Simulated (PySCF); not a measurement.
Choosing a molecule for a target property.

All species are isolated and taken at one optimised geometry, non-relativistic unless stated; the electronic structure was computed with PySCF and density fitting.

Dipoles, sizes and rotational constants follow the conformer. The torsions of the flexible species, by atom-mapped SMILES:
- `[CH2:1]=[C:2]([Cl:3])[CH2:4][F:5]`: C1–C2–C4–F5 0°
- `[F:1]/[CH:2]=[CH:3]/[CH2:4][Cl:5]`: C2–C3–C4–Cl5 -114°

Question: Wanted: smallest rotational constant above 1.86 GHz (PBE0-D3(BJ)/def2-SVP) and dipole moment above 1.4 D (PBE0-D3(BJ)/def2-SVP), at PBE0-D3(BJ)/def2-SVP geometries. Which candidate meets both?
A. `C=C(Cl)CF`
B. `F/C=C/CCl`
C. `N#C[C@@H]1C[SiH2]1`
D. `C/C(F)=C\Cl`

Answer: C. Computed values:
```csv
species,smallest rotational constant,dipole moment
F/C=C/CCl,1.409 GHz,1.81 D
C/C(F)=C\Cl,1.824 GHz,0.90 D
C=C(Cl)CF,1.903 GHz,0.24 D
N#C[C@@H]1C[SiH2]1,2.285 GHz,4.54 D
```

Timing: 4 timed runs behind this (PBE0-D3(BJ)/def2-SVP geometry optimisation; inputs of 9 to 10 atoms) took 16 to 33 s of wall time each, on one thread of Arm Neoverse V1 (where recorded). Some hosts were shared with other jobs.
